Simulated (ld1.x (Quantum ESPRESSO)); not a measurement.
**Plane-wave convergence, TM potential for californium**

```
Element                 : Cf
Generator               : ld1.x (Quantum ESPRESSO) 7.5
Type                    : norm-conserving Troullier–Martins (Kleinman–Bylander form)
Functional              : PBEsol
Relativity              : fully relativistic
Frozen core             : [Rn]
Valence charge          : 12
Reference configuration : 5f9.5 6d0.5 7s2 7p0
Partial waves           : 7p (bound, empty): rc 4.05 bohr; 6d (bound): rc 4.05 bohr; 5f (bound): rc 0.90 bohr; 7s (bound): rc 2.35 bohr
Local potential         : the s channel
Core correction         : a·sin(br)/r model core inside 0.75 bohr
```

Open shells are filled in proportion to 2j + 1 (rel_dist='average').

The pseudo-atom Hamiltonian at the reference potential is diagonalised in spherical Bessel functions j_l(qr) that vanish at 20 bohr, with q² up to the cutoff. All-electron valence levels (Ry): 7p1/2 -0.1109, 7p3/2 -0.0628, 6d3/2 -0.1236, 6d5/2 -0.0862, 5f5/2 -0.5149, 5f7/2 -0.3926, 7s -0.3253.

Q: How do the lowest levels (Ry) of each channel move with the cutoff, and are there ghosts?

A:

| cutoff (Ry) | p1/2 #1 | p1/2 #2 | p3/2 #1 | p3/2 #2 | d3/2 #1 | d5/2 #1 | d5/2 #2 | f5/2 #1 | f7/2 #1 | f7/2 #2 | s #1 | Σ f·Δε (mRy) |
| --- | --- | --- | --- | --- | --- | --- | --- | --- | --- | --- | --- | --- |
| 8 | -0.1108 | 0.0391 | -0.0626 | 0.0533 | -0.1142 | -0.0814 | 0.0560 | 0.0956 | 0.0956 | 0.2112 | -0.3068 | 5175.7 |
| 25 | -0.1109 | 0.0391 | -0.0626 | 0.0533 | -0.1236 | -0.0862 | 0.0555 | 0.0956 | 0.0956 | 0.2111 | -0.3246 | 5136.7 |
| 50 | -0.1109 | 0.0391 | -0.0626 | 0.0533 | -0.1236 | -0.0862 | 0.0555 | 0.0956 | 0.0956 | 0.2109 | -0.3251 | 5135.4 |
| 100 | -0.1109 | 0.0391 | -0.0626 | 0.0533 | -0.1236 | -0.0862 | 0.0555 | -0.1942 | -0.1162 | 0.0959 | -0.3253 | 2805.7 |
| 180 | -0.1109 | 0.0391 | -0.0626 | 0.0533 | -0.1236 | -0.0862 | 0.0555 | -0.4995 | -0.3792 | 0.0957 | -0.3253 | 135.0 |
| 400 | -0.1109 | 0.0391 | -0.0626 | 0.0533 | -0.1236 | -0.0862 | 0.0555 | -0.5143 | -0.3930 | 0.0957 | -0.3253 | 0.0 |

Result: no extra level below or beside the all-electron valence levels (p1/2, p3/2, d3/2, d5/2, f5/2, f7/2, s tested); 10 mRy is reached at 230 Ry and 1 mRy at 300 Ry.

Its largest configuration-test error is -748 meV.

The run behind this took 3 s of wall time on one thread (processor not recorded).
